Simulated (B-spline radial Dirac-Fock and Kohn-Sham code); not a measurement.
**Form factor and incoherent scattering function of Th¹⁹⁺**

System: thorium as Th¹⁹⁺ in the configuration 1s2 2s2 2p6 3s2 3p6 3d10 4s2 4p6 4d10 4f14 5s2 5p6 5d3.

Calculated with a radial atomic solver, using relativistic Hartree-Fock (Dirac-Fock) wave functions, averaged over the configuration. f₀ is the Fourier transform of the spherical electron density, S the Waller-Hartree incoherent function, and s = sin θ/λ. The electron scattering factor follows from the Mott-Bethe formula f_e = 0.023934 Å⁻¹·(Z − f₀)/s².

```
s (Å⁻¹)      f₀       S  f_e (Å)
      0  71.000   0.000        –
   0.06  70.676   0.277  128.473
   0.08  70.426   0.489   73.201
    0.1  70.107   0.757   47.611
   0.12  69.722   1.078   33.704
   0.15  69.024   1.650   22.312
   0.19  67.886   2.560   14.661
   0.24  66.168   3.882    9.903
    0.3  63.751   5.646    6.980
   0.38  60.112   8.139    4.954
   0.47  55.742  10.957    3.712
   0.59  49.960  14.589    2.753
   0.74  43.425  18.855    2.036
   0.93  36.626  23.668    1.477
   1.16  30.250  28.464    1.063
   1.46  24.008  33.571    0.741
   1.83  18.774  38.980    0.509
   2.29  15.100  44.743    0.342
   2.87  12.459  50.396    0.225
    3.6   9.727  55.152    0.148
   4.51   7.044  58.980    0.098
   5.65   5.287  62.191    0.064
   7.08   4.303  64.813    0.041
```

f₀ starts at the number of electrons, 71, and has fallen to half at s ≈ 0.97 Å⁻¹. The sum of ⟨r²⟩ over the electrons is 12.28 bohr². For an ion f_e diverges as s goes to zero, because of the net charge.
